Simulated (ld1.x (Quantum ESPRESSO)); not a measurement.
# LDA (PZ) ultrasoft dataset for rubidium (Rb), scalar-relativistic all-electron reference.

ld1.x (Quantum ESPRESSO) 7.5 was run on this input:

```
&input
   title='Rb', zed=37., rel=1, dft='PZ', iswitch=3,
   config='[Kr] 4d-2 5s0.75 5p0.25',
   nld=3, rlderiv=3.30, eminld=-4.0, emaxld=5.0, deld=0.02
 /
 &inputp
   pseudotype=3, tm=.true., lloc=-1, rcloc=2.10,
   nlcc=.true., new_core_ps=.true., rcore=2.15,
   which_augfun='PSQ', rmatch_augfun=1.85,
   file_pseudopw='Rb.UPF', file_wfcaegen='ae.wfc', file_wfcncgen='nc.wfc', file_beta='beta', file_chi='chi', file_wfcusgen='us.wfc'
 /
5
4S  1  0   2.00   0.00  1.90  2.15  0.0
5S  2  0   0.75   0.00  1.90  2.15  0.0
4P  2  1   6.00   0.00  2.35  3.05  0.0
5P  3  1   0.25   0.00  2.35  3.05  0.0
4D  3  2  -2.00   0.35  2.45  2.75  0.0
 &test
   configts(1)='4s2 4p6 5s0.75 5p0.25'
 /
```

Command:

```bash
ld1.x < Rb.in > Rb.out
```

Resulting log (shortened: banner, matrices, multipoles, cross overlaps and the repeated all-electron block are left out):

```
[... start of the log left out ...]
     s(3P/3P) =  1.000000  <r> =   0.5195  <r2> =    0.3156  r(max) =   0.4444
     s(4S/4S) =  1.000000  <r> =   1.4528  <r2> =    2.4110  r(max) =   1.2543
     s(4P/4P) =  1.000000  <r> =   1.7265  <r2> =    3.4691  r(max) =   1.4213
     s(3D/3D) =  1.000000  <r> =   0.5257  <r2> =    0.3388  r(max) =   0.3922
     s(5S/5S) =  1.000000  <r> =   5.0919  <r2> =   29.8606  r(max) =   4.2168
     s(5P/5P) =  1.000000  <r> =   7.4066  <r2> =   63.3446  r(max) =   6.1354

     ------------------------ End of All-electron run ------------------------

     --------------------- Generating US pseudopotential ---------------------

      Generating local potential from pseudized AE potential:
      Matching radius rcloc =   2.1000

      Local pseudo, rcloc= 2.094 Estimated cut-off energy=     5.63 Ry

      Computing core charge for nlcc:

       r > 2.17 : true rho core
      Core charge pseudized with two Bessel functions
      Integrated core pseudo-charge :   0.14
      Wfc-us  4S rcutus= 2.147  Estimated cut-off energy=    11.49 Ry
      Wfc-us  5S rcutus= 2.147  Estimated cut-off energy=    22.51 Ry
      Wfc-us  4P rcutus= 3.047  Estimated cut-off energy=     9.21 Ry
      Wfc-us  5P rcutus= 3.047  Estimated cut-off energy=    17.36 Ry
      Wfc-us  4D rcutus= 2.757  Estimated cut-off energy=    15.24 Ry

     Q pseudized with Bessel functions
     Expected ecutrho=     113.4531 due to l1=  2   l2=  2

 %%%%%%%%%%%%%%%%%%%%%%%%%%%%%%%%%%%%%%%%%%%%%%%%%%%%%%%%%%%%%%%%%%%%%%%%%%%%%%
     Error in routine chargeps (1):
     negative rho
 %%%%%%%%%%%%%%%%%%%%%%%%%%%%%%%%%%%%%%%%%%%%%%%%%%%%%%%%%%%%%%%%%%%%%%%%%%%%%%

     stopping ...
```

The run stopped because the spherical valence density built from the smooth waves and the augmentation charge turned negative at some radius.

The run took about 0.69 s on one core of a shared server CPU.
